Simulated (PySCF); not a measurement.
Magnetic susceptibility: `C[NH2+][Si@H](C=C)SC`, [C4H12NSSi]+, charge +1

Molfile (atoms numbered from 1):
```
C4H12NSSi
     RDKit          3D

 19 18  0  0  0  0  0  0  0  0999 V2000
    0.0714    2.2424    0.7251 C   0  0  0  0  0  0  0  0  0  0  0  0
   -0.1819    1.0130    1.1680 C   0  0  0  0  0  0  0  0  0  0  0  0
    0.2424   -0.5495    0.2167 Si  0  0  1  0  0  4  0  0  0  0  0  0
   -1.3414   -0.9963   -0.7476 N   0  0  0  0  0  0  0  0  0  0  0  0
   -2.5548   -1.0789    0.0769 C   0  0  0  0  0  0  0  0  0  0  0  0
    1.5098   -0.3284   -1.4701 S   0  0  0  0  0  0  0  0  0  0  0  0
    3.1068    0.0653   -0.6946 C   0  0  0  0  0  0  0  0  0  0  0  0
    0.5294    2.4281   -0.2345 H   0  0  0  0  0  0  0  0  0  0  0  0
   -0.1741    3.1164    1.3062 H   0  0  0  0  0  0  0  0  0  0  0  0
   -0.6281    0.9021    2.1492 H   0  0  0  0  0  0  0  0  0  0  0  0
    0.4163   -1.7492    1.0239 H   0  0  0  0  0  0  0  0  0  0  0  0
   -1.2020   -1.8850   -1.2320 H   0  0  0  0  0  0  0  0  0  0  0  0
   -1.4812   -0.3003   -1.4829 H   0  0  0  0  0  0  0  0  0  0  0  0
   -2.4166   -1.8260    0.8541 H   0  0  0  0  0  0  0  0  0  0  0  0
   -3.4238   -1.3503   -0.5200 H   0  0  0  0  0  0  0  0  0  0  0  0
   -2.7373   -0.1158    0.5463 H   0  0  0  0  0  0  0  0  0  0  0  0
    3.0086    0.9497   -0.0754 H   0  0  0  0  0  0  0  0  0  0  0  0
    3.8011    0.2540   -1.5073 H   0  0  0  0  0  0  0  0  0  0  0  0
    3.4454   -0.7821   -0.1093 H   0  0  0  0  0  0  0  0  0  0  0  0
  1  2  2  0
  2  3  1  0
  3  4  1  0
  4  5  1  0
  3  6  1  0
  6  7  1  0
  1  8  1  0
  1  9  1  0
  2 10  1  0
  3 11  1  1
  4 12  1  0
  4 13  1  0
  5 14  1  0
  5 15  1  0
  5 16  1  0
  7 17  1  0
  7 18  1  0
  7 19  1  0
M  CHG  1   4   1
M  END
```

Method used: GIAO CAM-B3LYP/pcSseg-1 magnetisability, rotational g tensor and spin-rotation constants, non-relativistic, gas phase in PySCF. Geometry: GFN2-xTB.

For an ion the centre-of-mass motion in the field is neglected.

Problem. What are the magnetisability and the molar susceptibility?

Solution. Isotropic -1454 × 10⁻³⁰ J/T², or -87.5 × 10⁻⁶ cm³/mol; principal values -1677, -1363, -1321 × 10⁻³⁰ J/T², anisotropy 337 × 10⁻³⁰ J/T² (root of half the summed squared differences of the principal values). The susceptibility is in cgs units.

Problem. Split it along the inertial axes a, b, c into diamagnetic and paramagnetic parts about the centre of mass, with the quadrupole moment.

Solution. 
```tsv
axis	χ (10⁻⁶ cm³/mol)	diamagnetic (10⁻⁶ cm³/mol)	paramagnetic (10⁻⁶ cm³/mol)	summed x² of all electrons (Å²)	quadrupole Θ (D Å)
a	-95.8	-655.0	559.2	229.5	+17.76
b	-81.6	-1131.5	1049.9	117.2	-3.12
c	-85.2	-1470.9	1385.7	37.2	-14.64
```
Anisotropies 2χaa − χbb − χcc = -24.9 and 2χbb − χaa − χcc = +17.9 × 10⁻⁶ cm³/mol. Θ is traceless in Buckingham's convention.

Problem. And the rotational g tensor?

Solution. 
| axis | rotational constant (GHz) | g | nuclear part | electronic part |
| --- | --- | --- | --- | --- |
| a | 2.2578 | +0.0078 | 0.6009 | -0.5931 |
| b | 1.2139 | +0.0031 | 0.6018 | -0.5988 |
| c | 0.8996 | +0.0067 | 0.5923 | -0.5857 |

Asymmetric top; isotopes 12C, 1H, 14N, 32S, 28Si; no vibrational averaging.

Cost: the PySCF run behind this (19 atoms in its input) took 51 s on one thread of Arm Neoverse V1, with a peak memory of 1 GiB. The host was shared with other jobs.
